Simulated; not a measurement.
`B[CH2][SnH]([Cl])[Cl]` + `NBF` → `[F][SnH]([Cl])[Cl]` + `BCBN`  (redistribution)

Gas-phase electronic energies from the program, PBE0-D4/def2-TZVP geometries. CCSD(T)/CBS is the MP2 limit (def2-TZVPP, def2-QZVPP) plus CCSD(T) − MP2 in def2-TZVPP, frozen cores. This one scheme is used for every species. Functionals use def2-TZVPP. Elements past krypton have def2 core potentials. For Sn outer-core shells are correlated without core-valence functions, which leaves a few kJ/mol of doubt a bond. Each species was taken in one conformer, which may not be the lowest.

CCSD(T)/CBS gives +91.2 kJ/mol.

(1) Another level gave +85.8 kJ/mol. Which?
A. LC-ωPBE/def2-TZVPP
B. CAM-B3LYP-D4/def2-TZVPP
C. HF/def2-TZVPP
D. MP2/def2-TZVPP

Largest T1 diagnostic among the species: 0.012.

Results:

(1) B. CAM-B3LYP-D4 85.8, HF/def2-TZVPP 93.0, LC-ωPBE 77.0, MP2/def2-TZVPP 100.8 kJ/mol.

From BLYP to BHLYP (50 % exact exchange), in def2-TZVPP and without D4, ΔE moves by +12.6 kJ/mol. At CCSD(T), def2-SVP lies +5.3 kJ/mol from the extrapolated value and def2-TZVPP +4.6 kJ/mol. Leaving LDA and LC-ωPBE aside and taking each functional with its dispersion term where it has one, the values, not all of them listed here, spread over 18.5 kJ/mol, from B97M-V to BHLYP-D4. LDA lies +10.5 kJ/mol from PBE without D4.

CCSD(T)/CBS has its own doubt, a few kJ/mol and more with outer-core shells, so smaller differences from it don't rank the levels.

Wall times of runs on species here (5 to 11 atoms): LC-wPBE/def2-TZVPP single point (2 runs), 3 to 3.5 s each on 2 to 4 threads; CAM-B3LYP-D4/def2-TZVPP single point (4 runs), 0.55 to 5.5 s each on 2 to 4 threads; MP2/def2-QZVPP single point (3 runs), 13 to 31 s each on 2 to 4 threads; CCSD(T)/def2-QZVPP single point, 2.8 min on 2 threads. The processor was Arm Neoverse V1 (where recorded). Some hosts were shared, so the times are rough. The program was a development build.
